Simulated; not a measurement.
cis-HfF2(guanMe)2 (C₁₀H₂₄F₂HfN₆). Charge 0, multiplicity 1. Geometry r2SCAN-D4/def2-SVP, basis def2-TZVP.

```csv
run,HOMO (eV),LUMO (eV)
A,-4.71,-0.77
B,-5.00,-0.66
C,-4.77,-0.88
D,-5.98,0.06
E,-5.12,-0.67
F,-6.15,0.19
```

In the def2 sets Hf takes a core potential; there is no spin–orbit coupling. Single mean-field runs in def2-TZVP are fitted with def2-universal-jkfit.

Q: The runs used B97M-V, PBE, PBE0, r2SCAN, r2SCAN0, revPBE. Estimate which is which.

A: A revPBE (0 % exact exchange); B r2SCAN (0 % exact exchange); C PBE (0 % exact exchange); D PBE0 (25 % exact exchange); E B97M-V (0 % exact exchange); F r2SCAN0 (25 % exact exchange). Exact exchange lowers occupied and raises empty levels; among semilocal functionals meta-GGAs tend to open the gap a little, and such runs are hard to tell apart. The gap grows from 3.89 eV (PBE) to 6.33 eV (r2SCAN0).

Cost: 6 timed runs behind this (inputs of 43 atoms) took 8.5 to 14 s of wall time each (median 12 s), on one NVIDIA H100 GPU, with 2 threads of AMD EPYC 7R13. The hosts and some GPUs were shared, so the times are rough. The program was a development build.
